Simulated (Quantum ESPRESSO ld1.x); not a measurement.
Results of a calculation; reference values are marked as such.
Task: All-electron atom: Lr24+ in [Xe] 4f14 5d10 5f1 (the NIST ground configuration). Level of theory: Dirac Kohn-Sham, PW91, spin-unpolarised, spherical densities, point nucleus; open shells fill j = l - 1/2 first (ld1.x of Quantum ESPRESSO 7.5).

Spin-orbit splittings of the eigenvalues, e(l+1/2) - e(l-1/2), with zeta = 2 splitting/(2l+1) and mean radii in bohr:

| shell | occ. | splitting (eV) | zeta (eV) | <r> j=l-1/2 | <r> j=l+1/2 |
|---|---|---|---|---|---|
| 2p | 6 | 6847 | 4565 | 0.03730 | 0.04918 |
| 3p | 6 | 1625 | 1083 | 0.1148 | 0.1360 |
| 3d | 10 | 303.6 | 121.4 | 0.1165 | 0.1225 |
| 4p | 6 | 450.1 | 300.1 | 0.2612 | 0.3007 |
| 4d | 10 | 78.49 | 31.40 | 0.2932 | 0.3042 |
| 4f | 14 | 22.38 | 6.395 | 0.2846 | 0.2898 |
| 5p | 6 | 129.4 | 86.25 | 0.5346 | 0.6038 |
| 5d | 10 | ? | ? | 0.6337 | 0.6526 |
| 5f | 1 | 5.108 | 1.459 | 0.7113 | 0.7196 |
| 6p | 0 | 46.79 | 31.19 | 0.9728 | 1.069 |

Estimate the 5d splitting.

Result: 21.09 eV (zeta = 8.437 eV).

Timing: the run behind this took 1.7 s on one thread (processor not recorded).
